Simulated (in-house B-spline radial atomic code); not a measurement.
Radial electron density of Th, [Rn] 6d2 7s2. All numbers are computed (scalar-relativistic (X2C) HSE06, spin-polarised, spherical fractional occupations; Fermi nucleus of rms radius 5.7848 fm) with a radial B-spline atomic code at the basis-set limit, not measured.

Caution: exact exchange at fractional occupations of open shells leaves self-interaction of up to several eV.

One-electron X2C: radii and densities carry no picture-change correction, so inner-shell <1/r> comes out high (for 1s by about 2 % at Z = 33, 5 % at 54, 10 % at 75, 30 % at 118) and <r> low.

Columns: r (bohr), 4πr²n(r) (electrons per bohr), bar.

```
0.000222    5.541 #
0.000281    7.485 ##
0.000356    10.04 ###
0.000451    13.37 ###
0.000571    17.67 ####
0.000723     23.2 ######
0.000915    30.21 ########
 0.00116    39.04 ##########
 0.00147    49.85 #############
 0.00186    62.63 ################
 0.00235    77.19 ###################
 0.00298    93.28 ########################
 0.00377    109.3 ############################
 0.00477    123.6 ###############################
 0.00604    133.8 ##################################
 0.00765    137.5 ###################################
 0.00969    133.6 ##################################
  0.0123    123.9 ###############################
  0.0155    114.7 #############################
  0.0197    114.4 #############################
  0.0249    129.4 #################################
  0.0315    155.2 #######################################
  0.0399    174.5 ############################################
  0.0505    169.5 ###########################################
   0.064    146.5 #####################################
   0.081    138.2 ###################################
   0.103    158.3 ########################################
    0.13      166 ##########################################
   0.164    132.2 #################################
   0.208    100.9 #########################
   0.264    112.7 ############################
   0.334    115.2 #############################
   0.422     77.7 ####################
   0.535    44.96 ###########
   0.677    36.65 #########
   0.857    28.36 #######
    1.09    16.43 ####
    1.37    10.38 ###
    1.74    7.339 ##
     2.2    4.424 #
    2.79     2.35 #
    3.53    1.388 
    4.47   0.7962 
    5.66   0.3291 
    7.17   0.0863 
    9.07  0.01332 
    11.5 0.001024 
    14.5 3.894e-05
```

On this grid the curve has 4 maxima, near 0.00765, 0.0399, 0.13, 0.334 bohr.

The 6d up radial function P(r) = rR(r), positive near the nucleus:

```tsv
r (bohr)	P
0.00604	0.0007683
0.00969	0.002535
0.0155	0.007933
0.0249	0.02298
0.0399	0.05679
0.064	0.1072
0.103	0.1172
0.164	-0.009912
0.264	-0.1734
0.422	-0.01541
0.677	0.2746
1.09	0.03866
1.74	-0.4749
2.79	-0.599
4.47	-0.3598
7.17	-0.1082
11.5	-0.01273
```

Time and hardware: the run behind this took 3.6 s on one thread (processor not recorded).
